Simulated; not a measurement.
Computed with an electronic-structure code on PBE0-D4/def2-TZVP structures; ΔE is electronic, products minus reactants. CBS: MP2 limit from def2 TZ/QZ plus the TZ coupled-cluster correction, frozen cores. Elements past krypton have def2 core potentials. For Sn outer-core shells are correlated without core-valence functions, which leaves a few kJ/mol of doubt a bond. Each species was taken in one conformer, which may not be the lowest.

Consider the substitution at a C–Sn bond: `[CH3][SnH2][SiH2]Cl` + `C=C(O)S` → `C=C(S)OC` + `Cl[SiH2][SnH3]`.

| species | CCSD(T)/CBS(def2) energy (Eh) |
| --- | --- |
| `[CH3][SnH2][SiH2]Cl` | -1005.18836 |
| `C=C(O)S` | -551.42826 |
| `C=C(S)OC` | -590.67346 |
| `Cl[SiH2][SnH3]` | -965.91563 |

Question: Work out ΔE.

Answer: ΔE = (-590.67346) + (-965.91563) − (-1005.18836) − (-551.42826) = 0.02753 Eh = +0.75 eV.

Largest T1 diagnostic among the species: 0.012.

In def2-TZVPP, CCSD(T) changes the Hartree–Fock value by +0.14 eV (the triples alone add +0.01 eV) and MP2 changes it by +0.20 eV.

Wall-clock times of runs on species here (8 to 11 atoms): PBE0-D4/def2-TZVPP single point (4 runs), 2.1 to 3.8 s each on 2 to 4 threads; PBE0-D4/def2-TZVP vibrational analysis (2 runs), 1.7 to 2.3 min each on 2 threads. They ran on Arm Neoverse V1 or Arm Neoverse V2. The hosts were shared with other jobs. The program was a development build.
